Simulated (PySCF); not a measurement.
All values below come from B3LYP-D3(BJ)/def2-TZVP // r2SCAN-D4/def2-SVP in PySCF. All species are isolated molecules in the gas phase. One relaxed conformer stands for a flexible species; it need not be the lowest. B3LYP has the VWN-RPA correlation part, as in Gaussian. 

Reference species: [Hf(N(CH3)2)(H)3] (neutral, multiplicity 1).

```
Quantity                                Result
-------------------------------------  -------
HOMO–LUMO gap                          5.20 eV
charge on the central atom (Mulliken)   0.80 e
```

Changed species: [Hf(H)4] (4 of 4 N(CH3)2 replaced by H; the reference has 3 of 4 N(CH3)2 replaced by H).

Problem. Predict the effect on the HOMO–LUMO gap and charge on the central atom (Mulliken).

Solution. the HOMO–LUMO gap rises by 0.73 eV, to 5.93 eV; the charge on the central atom (Mulliken) rises by 0.02 e, to 0.82 e.
